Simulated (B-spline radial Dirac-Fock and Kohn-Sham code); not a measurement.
**Elastic scattering of 300 keV electrons by the free radon atom**

Calculated with a radial B-spline solver, using relativistic (Dirac) partial waves in the static field of the Dirac-Fock atom with Furness-McCarthy exchange, without polarisation or absorption potentials.

Input file task.json (cfg lists n, l and occupation; rrms is the nuclear radius in fm):

```json
{"items": [{
  "Z": 86,
  "q": 0,
  "cfg": [[1, 0, 2], [2, 0, 2], [2, 1, 6], [3, 0, 2], [3, 1, 6], [3, 2, 10], [4, 0, 2], [4, 1, 6], [4, 2, 10], [4, 3, 14], [5, 0, 2], [5, 1, 6], [5, 2, 10], [6, 0, 2], [6, 1, 6]],
  "A": 222,
  "rrms": 5.6915,
  "do": "elastic",
  "energies": [[300000, 0]],
  "theta": [0, 1, 2, 3, 5, 7, 10, 15, 20, 25, 30, 40, 50, 60, 70, 80, 90, 100, 110, 120, 130, 140, 150, 160, 170, 180]
}]}
```

Command: `python xray2_run.py task.json out`

| θ (°) | dσ/dΩ (Å²/sr) | Sherman function |
| --- | --- | --- |
| 0 | 407 | 0.000 |
| 1 | 27.9 | 0.000 |
| 2 | 4.29 | 0.000 |
| 3 | 1.24 | 0.000 |
| 5 | 0.227 | 0.000 |
| 7 | 0.0706 | 0.001 |
| 10 | 0.0197 | 0.002 |
| 15 | 0.00454 | 0.005 |
| 20 | 0.00159 | 0.009 |
| 25 | 0.000714 | 0.013 |
| 30 | 0.000378 | 0.014 |
| 40 | 0.000146 | 0.005 |
| 50 | 7.26e-05 | -0.024 |
| 60 | 4.21e-05 | -0.070 |
| 70 | 2.69e-05 | -0.129 |
| 80 | 1.82e-05 | -0.197 |
| 90 | 1.29e-05 | -0.271 |
| 100 | 9.42e-06 | -0.347 |
| 110 | 7.05e-06 | -0.418 |
| 120 | 5.39e-06 | -0.477 |
| 130 | 4.21e-06 | -0.515 |
| 140 | 3.38e-06 | -0.517 |
| 150 | 2.80e-06 | -0.470 |
| 160 | 2.42e-06 | -0.364 |
| 170 | 2.20e-06 | -0.200 |
| 180 | 2.13e-06 | 0.000 |

The total elastic cross section is 0.149 Å², the first transport cross section 0.000325 Å² and the second, weighted with (3/2) sin²θ, 0.000770 Å². The mean deflection is ⟨1 − cos θ⟩ = 0.00218, and 0.026 % of the collisions scatter beyond 90°.

Phase shifts modulo π (rad) for κ = −1 to −5: 0.591, -0.377, -0.815, -1.095, -1.299.
